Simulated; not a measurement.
A nucleus of charge 106.7 with 106 electrons, configuration [Rn] 5f14 6d4 7s2.

Method: scalar-relativistic Kohn-Sham, LDA (Slater exchange, Perdew-Wang correlation), spin-unpolarised, spherical densities, point nucleus; computed with a radial shooting solver on a logarithmic mesh with Libxc functionals.

Energy parts (hartree):
part                        energy
total                  -41236.4953
kinetic                 53073.1256
electron-nucleus      -108588.9875
Hartree                 14882.7287
exchange-correlation     -603.3621

Orbitals (lengths in bohr, moments of r in powers of bohr):
| orbital | occ. | eigenvalue (hartree) | <r^2> |
|---|---|---|---|
| 1s | 2 | -6224.889 | 0.0001650 |
| 2s | 2 | -1237.955 | 0.002419 |
| 2p | 6 | -956.3617 | 0.002416 |
| 3s | 2 | -327.0229 | 0.01566 |
| 3p | 6 | -251.4499 | 0.01823 |
| 3d | 10 | -201.7153 | 0.01544 |
| 4s | 2 | -90.73209 | 0.07034 |
| 4p | 6 | -66.27681 | 0.08716 |
| 4d | 10 | -47.33987 | 0.09396 |
| 4f | 14 | -29.02968 | 0.08634 |
| 5s | 2 | -22.39148 | 0.2770 |
| 5p | 6 | -14.36942 | 0.3678 |
| 5d | 10 | -7.64738 | 0.4834 |
| 5f | 14 | -1.49645 | 0.8339 |
| 6s | 2 | -3.78389 | 1.245 |
| 6p | 6 | -1.81214 | 2.015 |
| 6d | 4 | -0.37425 | 5.277 |
| 7s | 2 | -0.46517 | 8.537 |

The highest occupied level is 6d at -10.184 eV. The density falls to 0.001 e/bohr^3 at r = 4.48 bohr. Summed over all electrons, <r^2> = 75.16 bohr^2, which gives a Langevin (diamagnetic) susceptibility term of -59.5 x 10^-6 cm^3/mol.

Time and hardware: the calculation behind this took 0.28 s on one thread (processor not recorded).
